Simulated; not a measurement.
One start relaxed at several levels (unnamed code in def2-TZVP; correlated levels with the program's default frozen cores; the program runs unrestricted): ScO, multiplicity 4.

```xyz
2

Sc    -0.0221    -0.0138    -1.0921
O      0.0221     0.0138     1.0921
```
Charge 0, spin multiplicity 4.

CCSD(T) started from a stationary point reached with PBE0/def2-TZVP. Bonds are judged by distance (1.2 times the sum of covalent radii, 1.32 for bridging hydrogen, 1.5 where pieces are held stiffly; atoms across a flat four-ring of two O, N, S or halogen bridges, and doubly bridged s-block atoms, are not joined).

The multiplicity alone is fixed; the levels may sit in different spatial states.

```json
[
 {"level": "PBE", "first stationary point": "minimum", "lowering from it (kcal/mol)": "0.0", "final structure": "same bonds", "point group": "C∞v", "O–Sc bonds (Å)": "1.944", "lowest mode (cm⁻¹)": "618", "rough cost (core-s, shared machine)": "50"},
 {"level": "r2SCAN", "first stationary point": "minimum", "lowering from it (kcal/mol)": "0.0", "final structure": "same bonds", "point group": "C∞v", "O–Sc bonds (Å)": "1.943", "lowest mode (cm⁻¹)": "631", "rough cost (core-s, shared machine)": "100"},
 {"level": "B3LYP (VWN5)", "first stationary point": "minimum", "lowering from it (kcal/mol)": "0.0", "final structure": "same bonds", "point group": "C∞v", "O–Sc bonds (Å)": "1.958", "lowest mode (cm⁻¹)": "615", "rough cost (core-s, shared machine)": "70"},
 {"level": "PBE0", "first stationary point": "minimum", "lowering from it (kcal/mol)": "0.0", "final structure": "same bonds", "point group": "C∞v", "O–Sc bonds (Å)": "1.945", "lowest mode (cm⁻¹)": "627", "rough cost (core-s, shared machine)": "70"},
 {"level": "CCSD(T)", "first stationary point": "minimum", "lowering from it (kcal/mol)": "0.0", "final structure": "same bonds", "point group": "C∞v", "O–Sc bonds (Å)": "1.977", "lowest mode (cm⁻¹)": "614", "rough cost (core-s, shared machine)": "800 (from a pre-relaxed start)"}
]
```

PBE: At this level the state lies 79.3 kcal/mol above the end found at multiplicity 2.
PBE, r2SCAN, B3LYP (VWN5), PBE0: At the end point <S²> = 3.75.
r2SCAN: At this level the state lies 69.2 kcal/mol above the end found at multiplicity 2.
B3LYP (VWN5): At this level the state lies 68.1 kcal/mol above the end found at multiplicity 2.
PBE0: At this level the state lies 67.2 kcal/mol above the end found at multiplicity 2.
CCSD(T): At this level the state lies 76.1 kcal/mol above the end found at multiplicity 2.
CCSD(T): At the end point <S²> of the reference = 3.76.
CCSD(T): Frozen core orbitals: 6, fewer than the noble-gas cores hold.
